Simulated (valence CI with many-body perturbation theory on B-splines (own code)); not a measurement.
## Which ion has this spectrum?

A relativistic CI+MBPT calculation for an atom or ion with 15 electrons gives these levels (eV):

```csv
J,Parity,E,g
3/2,odd,0.0,1.31
3/2,even,349.3,0.77
5/2,even,726.4,1.18
3/2,odd,1753.1,1.44
5/2,odd,1768.7,1.17
1/2,odd,1792.9,0.62
5/2,even,2053.7,1.42
3/2,even,2083.9,1.08
5/2,even,2095.5,0.96
1/2,even,2095.9,1.27
1/2,even,2104.0,0.87
3/2,even,2106.6,0.94
7/2,even,2112.2,0.99
5/2,even,2163.3,1.13
```

The energies are calculated, and their last digits are not significant.

Q: Which is it?
A. No87+
B. Es84+
C. Rf89+
D. Md86+

A: A. No87+, ground level (3s^2 3p1/2^2 3p3/2) J=3/2.

Cost: a run of the calculation behind this took 2.4 min on one thread of Arm Neoverse V1. The host was shared, so the time is rough.
